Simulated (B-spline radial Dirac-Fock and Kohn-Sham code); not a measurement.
**Auger decay of the 3d3/2 hole in Bk²⁺**

System: the Bk²⁺ ion, [Rn] 5f9, inside a Watson sphere of charge -2 and radius 2.7 Å (a model of the Madelung potential; inside it an electron's potential energy is raised by 10.7 eV).

Model: independent-particle radiative and Coulomb Auger rates from relativistic LDA hole-state orbitals, with Dirac-Fock energies. Program: a radial finite-basis atomic code. Kinetic energies are configuration averages from the vacuum level; the two-hole energies are estimated from single-hole states.

```
transition  kinetic energy (eV)  width (meV)  share (%)
   M4-M5O4                60.70          198        4.8
   M4-M5O6                197.8          134        3.2
   M4-N1N4               1594.8          113        2.7
   M4-N2N4               1786.1          102        2.5
   M4-N1N6               2039.5         71.2        1.7
   M4-N3N4               2096.4          191        4.6
   M4-N2N6               2227.6         57.4        1.4
   M4-N2N7               2240.7         33.1        0.8
   M4-N4N4               2391.0          180        4.3
   M4-N4N5               2447.3          349        8.4
   M4-N4N6               2840.0          226        5.4
   M4-N4N7               2851.4          263        6.3
   M4-N5N6               2893.7          273        6.6
   M4-N4O3               3114.9         46.2        1.1
   M4-N4O4               3232.0         61.2        1.5
   M4-N4O5               3243.5         69.6        1.7
   M4-N6N6               3283.2          271        6.5
   M4-N5O4               3288.0         47.1        1.1
   M4-N6N7               3297.0          772       18.6
   M4-N6O4               3678.5         33.7        0.8
   M4-N6O5               3690.3         51.3        1.2
   M4-N6O6               3814.9         32.1        0.8
   M4-N6O7               3816.3         48.8        1.2
   M4-N7O6               3829.6         39.6        1.0
```

The listed channels hold 88 % of the non-radiative rate. Summed by principal shells, of 4.16 eV in all: MNN 72.5 %, MNO 16.5 %, MMO 9.0 %, MOO 1.0 %, MNP 0.6 %, MMP 0.2 %.

Values without a named source are computed, but for edge energies of neutral atoms, which are taken from tables.
